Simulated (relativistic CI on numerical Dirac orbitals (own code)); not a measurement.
Method of calculation: Dirac-Coulomb-Breit CI, KLI orbitals optimised for each configuration, QED by a radiative potential, unscaled Slater integrals (own radial code, finite nucleus).

The strongest absorption lines from the ground level of an ion, among the configurations computed and to levels below about 630 eV (vacuum wavelength in nm, gf): 2.2975 (0.23), 3.5998 (11), 3.6279 (6.6), 3.8141 (8.6), 3.8646 (0.46), 4.1747 (0.31), 4.3992 (0.26), 4.4432 (0.48).

**Question.** Which ion is it?
A. At36+
B. Pb35+
C. At38+
D. Ra41+

**Answer.** C. At38+ has 47 electrons and the ground level 4s2 4p6 4d10 4f 2F°_5/2; the strongest line goes to 4s2 4p6 4d9 4f2 2F_5/2. The pattern of lines fixes the number of electrons, and along that sequence the line energies rise steadily with the charge (about as its square where n changes within one kind of shell, about linearly where n is kept but much faster in heavy ions where fine structure, which grows about as Z⁴, sets the gap, and irregularly where shells cross), which fixes Z. Configurations outside the model, such as inner-shell arrays, can give stronger lines. At this charge energies of transitions that change n are usually good to better than 1 %, and those within a shell (Δn = 0) to a few per cent.

LS names give the leading component of a level, which can be under half, so a name can repeat, a term be missing and a line seem to break the LS rules.

The run behind this took 2.6 s on one thread (processor not recorded).
